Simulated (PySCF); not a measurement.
C6H11PS.
Z-matrix (Å and degrees, GFN2-xTB geometry), rows numbered from 1:
```
C 
C   1  1.4900
C   2  1.3314  1  125.43
P   3  1.8081  2  112.43  1   177.66
C   4  1.8407  3  106.10  2    99.28
S   4  1.9383  3  118.47  2  -130.92
C   4  1.8532  3   91.95  2    -7.86
C   2  1.5080  1  118.17  3  -177.83
H   1  1.0895  2  110.18  3   122.55
H   1  1.0898  2  109.99  3  -119.03
H   1  1.0865  2  111.14  3     1.54
H   3  1.0775  2  125.33  1     2.58
H   5  1.0876  4  111.27  3   -49.65
H   5  1.0896  4  108.21  3  -171.25
H   5  1.0894  4  107.99  3    71.25
H   7  1.0934  4  106.31  3  -101.33
H   7  1.0908  4  111.71  3   141.01
H   8  1.0922  2  110.53  1   -41.76
H   8  1.0943  2  108.49  1    75.48
```

Probes without a nucleus sit at each ring's centroid and 1 Å off its mean plane on both sides; NICS is minus the shielding there, NICSzz its component along the normal. Level: GIAO PBE0/pcSseg-1 (PySCF, non-relativistic, gas phase) on the GFN2-xTB geometry, one conformer.

Ring bond lengths (Å), with Mayer bond orders in brackets: C2–C3 1.331 (1.81), C3–P4 1.808 (0.89), P4–C7 1.853 (0.89), C7–C8 1.530 (1.01), C8–C2 1.508 (1.01).

Question: Give the NICS values of each ring in ppm.

Answer: 
| ring | type | NICS(0) | NICS(1), two faces | NICS(1)zz, two faces | rms pucker (Å) | centre to ring atoms, mean (Å) |
| --- | --- | --- | --- | --- | --- | --- |
| C2–C3–P4–C7–C8 | 5-membered ring with P; formal bonds 1 double, 4 single | -2.9 | -3.2 / -3.6 | -2.1 / -2.0 | 0.10 | 1.36 |

Question: What do they say, and how far can they be read as aromaticity?

Answer: 
- C2–C3–P4–C7–C8: mean NICS(1)zz -2.0 ppm, near zero. P4, C7, C8 have four or more neighbours, so the value isn't read as a sign of a π ring current.

Question: At the second NICS(1) probe listed for ring C2–C3–P4–C7–C8, 1 Å off the ring, what do the in-plane components average?

Answer: The isotropic value is a third of the trace: (3 × -3.6 − (-2.0))/2 = -4.4 ppm.

Question: What are the shieldings of the ring atoms and their hydrogens in the same run (means over atoms taken as equivalent)?

Answer: 
```csv
atoms,environment,σ isotropic (ppm),"principal values of the symmetric part, first atom (ppm)"
C2,fully substituted alkene carbon,23.2,"-90.0, 15.7, 143.9"
C3,alkene CH carbon,53.3,"-41.7, 77.0, 124.4"
P4,phosphorus bonded to 3 C and S,268.5,"155.3, 257.1, 393.0"
C7,sp3 carbon bound to phosphorus,146.3,"118.3, 144.1, 176.6"
C8,allylic carbon,148.8,"125.5, 147.5, 173.4"
H12,vinylic hydrogen,25.88,"24.2, 25.3, 28.2"
H16,methylene hydrogen,29.63,"24.8, 29.5, 34.6"
H17,methylene hydrogen,29.56,"26.3, 28.3, 34.1"
H18,methylene hydrogen,29.27,"24.2, 28.6, 35.0"
H19,methylene hydrogen,29.34,"25.3, 28.2, 34.6"
```

Timing: the PBE0/pcSseg-1 NMR shielding run behind this (19 atoms in its input) took 84 s of wall time on one thread of Arm Neoverse N1, with a peak memory of 0.93 GiB. The host was shared, so the time is rough.
